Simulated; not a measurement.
PBE against B3LYP (VWN5) for F2H4OSi2 (SMILES F[SiH2]O[SiH2]F), multiplicity 1. Each level is taken at its own relaxed geometries (where no basis is named, def2-TZVP; DFT functionals carry a dispersion term only where D3 is named).

The structure compared is the lowest at B3LYP (VWN5) among those that both levels reach and that pass the checks made (modes over 15 cm⁻¹, clear bonding, no singlet with degenerate open orbitals and, where defined, T1 under 0.022 for singlets or 0.03 for open shells and <S²> within 0.1 of the pure value). Its geometry at B3LYP (VWN5):

```xyz
9

F      2.1634    -1.1665    -0.0392
Si     1.5347     0.2479     0.3645
O      0.0009     0.3240    -0.1664
Si    -1.5344    -0.1449    -0.4174
F     -2.1674    -0.6410     0.9653
H      1.5687     0.3466     1.8334
H      2.3185     1.2952    -0.3097
H     -2.3125     1.0177    -0.8745
H     -1.5718    -1.2789    -1.3560
```
Charge 0, spin multiplicity 1.

```json
[
 {"quantity": "mean F–Si bond (Å)", "PBE": "1.612", "B3LYP (VWN5)": "1.600", "PBE − B3LYP (VWN5)": "+0.013"},
 {"quantity": "mean O–Si bond (Å)", "PBE": "1.639", "B3LYP (VWN5)": "1.625", "PBE − B3LYP (VWN5)": "+0.015"},
 {"quantity": "mean Si–H bond (Å)", "PBE": "1.486", "B3LYP (VWN5)": "1.472", "PBE − B3LYP (VWN5)": "+0.014"},
 {"quantity": "highest mode (cm⁻¹)", "PBE": "2219", "B3LYP (VWN5)": "2284", "PBE − B3LYP (VWN5)": "-65"},
 {"quantity": "harmonic zero-point energy (kcal/mol)", "PBE": "27.83", "B3LYP (VWN5)": "28.83", "PBE − B3LYP (VWN5)": "-1.00"}
]
```

The ab initio and DFT runs are restricted. Only some starts were tried; other isomers or loose complexes may lie lower. Modes are matched by rank, not by symmetry. 

B3LYP (VWN5) is itself an approximate functional, so these are differences between two approximations. Differences are taken before rounding.
Bonds are judged by distance (1.2 times the sum of covalent radii, 1.32 for bridging hydrogen, 1.5 where pieces are held stiffly; atoms across a flat four-ring of two O, N, S or halogen bridges, and doubly bridged s-block atoms, are not joined).
